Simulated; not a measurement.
Results of a calculation; reference values are marked as such.
Pu3+, configuration [Rn] 5f5 (the NIST ground configuration).

Level of theory: Dirac Kohn-Sham, PW91, spin-unpolarised, spherical densities, finite nucleus; open shells are shared between the two j in proportion to 2j + 1; Fermi nuclear charge, rms radius 5.8948 fm (a radial shooting solver on a logarithmic mesh with Libxc functionals).

Energy parts (eV):
part                       energy
total                  -807377.32
kinetic                 998859.72
electron-nucleus      -2090584.59
Hartree                 297944.59
exchange-correlation    -13597.03

Orbitals (lengths in bohr, moments of r in powers of bohr; r(max) is where P^2 peaks):
orbital     occ.  eigenvalue (eV)    r(max)  small-component weight
1s1/2          2        -121904.9  0.007818                1.34e-01
2s1/2          2        -22977.27   0.04699                3.17e-02
2p1/2          2        -22201.57   0.03331                3.19e-02
2p3/2          4        -17939.84   0.04250                2.67e-02
3s1/2          2        -5860.018    0.1328                1.09e-02
3p1/2          2        -5500.562    0.1227                1.09e-02
3p3/2          4        -4513.109    0.1409                9.36e-03
3d3/2          4        -3937.607    0.1081                9.26e-03
3d5/2          6        -3739.609    0.1129                8.88e-03
4s1/2          2        -1530.910    0.2951                3.99e-03
4p1/2          2        -1366.614    0.2907                3.90e-03
4p3/2          4        -1106.349    0.3258                3.31e-03
4d3/2          4        -843.2186    0.3132                3.10e-03
4d5/2          6        -795.6625    0.3232                2.96e-03
4f5/2          6        -449.4885    0.2735                2.62e-03
4f7/2          8        -436.8629    0.2778                2.56e-03
5s1/2          2        -362.8801    0.6097                1.31e-03
5p1/2          2        -297.8007    0.6257                1.22e-03
5p3/2          4        -234.5003    0.6977                1.01e-03
5d3/2          4        -138.6512    0.7497                8.12e-04
5d5/2          6        -129.2064    0.7731                7.67e-04
5f5/2    2.14286         -28.8421    0.9720                3.68e-04
5f7/2    2.85714         -27.7038    0.9911                3.52e-04
6s1/2          2         -74.9612     1.290                3.23e-04
6p1/2          2         -55.7471     1.402                2.61e-04
6p3/2          4         -45.1150     1.593                2.01e-04

The highest occupied level is 5f7/2 at -27.704 eV. For comparison, the ionisation energy in NIST's Atomic Spectra Database is 35.0 eV (semi-empirical). In exact Kohn-Sham theory the highest level is minus the ionisation energy, but local and semilocal functionals leave it too shallow, through self-interaction and a potential that decays too fast; potentials with the right tail come closer.

Beside tabulated values, note that spin-unpolarised runs miss the spin-polarisation part of the exchange energy of open shells.

The calculation behind this took 0.26 s of wall time on one thread (processor not recorded).
